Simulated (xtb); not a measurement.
xtb input (GFN-FF):

```bash
xtb mol.xyz --gfnff --opt tight --chrg 0 --uhf 0
```
mol.xyz:
```
6

N      0.00699676    -0.00216503    -1.71615934
H      0.81714496    -0.48347954    -2.09539363
H     -0.81214675    -0.46249635    -2.10206270
H      0.02067820     0.93803076    -2.10043413
Li    -0.00135659     0.00041977     0.33274250
F     -0.00784266     0.00242678     1.92364204
```

End of the output:

```
         :::::::::::::::::::::::::::::::::::::::::::::::::::::
         ::                     SUMMARY                     ::
         :::::::::::::::::::::::::::::::::::::::::::::::::::::
         :: total energy              -0.716763541594 Eh    ::
         :: gradient norm              0.000106195039 Eh/a0 ::
         ::.................................................::
         :: bond energy               -0.598821667861 Eh    ::
         :: angle energy               0.000476080823 Eh    ::
         :: torsion energy             0.000000000000 Eh    ::
         :: repulsion energy           0.026384924343 Eh    ::
         :: electrostat energy        -0.143753244290 Eh    ::
         :: dispersion energy         -0.001037341616 Eh    ::
         :: HB energy                  0.000000000000 Eh    ::
         :: XB energy                  0.000000000000 Eh    ::
         :: bonded atm energy         -0.000012292994 Eh    ::
         :: external energy            0.000000000000 Eh    ::
         :: add. restraining           0.000000000000 Eh    ::
         :: total charge               0.000000000000 e     ::
         :::::::::::::::::::::::::::::::::::::::::::::::::::::

           -------------------------------------------------
          |                Property Printout                |
           -------------------------------------------------

molecular dipole:
                 x           y           z       tot (Debye)
 q only:        0.005      -0.002      -1.343       3.414
           -------------------------------------------------
          |                Geometry Summary                 |
           -------------------------------------------------

      molecular mass/u    :       42.9689652
   center of mass at/Å    :       -0.0007853       0.0002430       0.1926167
  moments of inertia/u·Å² :        0.2706851E+01   0.1233564E+03   0.1233564E+03
rotational constants/cm⁻¹ :        0.6227766E+01   0.1366580E+00   0.1366580E+00

 * 5 selected distances

     #   Z          #   Z                                           value/Å
     1   7 N        2   1 H                                       1.0235523
     1   7 N        3   1 H                                       1.0235523
     1   7 N        4   1 H                                       1.0235523 (min)
     1   7 N        5   3 Li                                      1.9512655 (max)
     5   3 Li       6   9 F                                       1.6589557

 * 3 distinct bonds (by element types)

   Z      Z             #   av. dist./Å        max./Å        min./Å
   1 H    7 N           3     1.0235523     1.0235523     1.0235523
   3 Li   7 N           1     1.9512655     1.9512655     1.9512655
   3 Li   9 F           1     1.6589557     1.6589557     1.6589557

optimized geometry written to: xtbopt.xyz

           -------------------------------------------------
          | TOTAL ENERGY               -0.716763541594 Eh   |
          | GRADIENT NORM               0.000106195039 Eh/α |
Note: The following floating-point exceptions are signalling: IEEE_UNDERFLOW_FLAG IEEE_DENORMAL
normal termination of xtb
           -------------------------------------------------
########################################################################
[WARNING] Runtime exception occurred
-1- gfnff_setup: Could not read topology file.
########################################################################

------------------------------------------------------------------------
------------------------------------------------------------------------
 total:
 SCF:
 ANC optimizer:
```
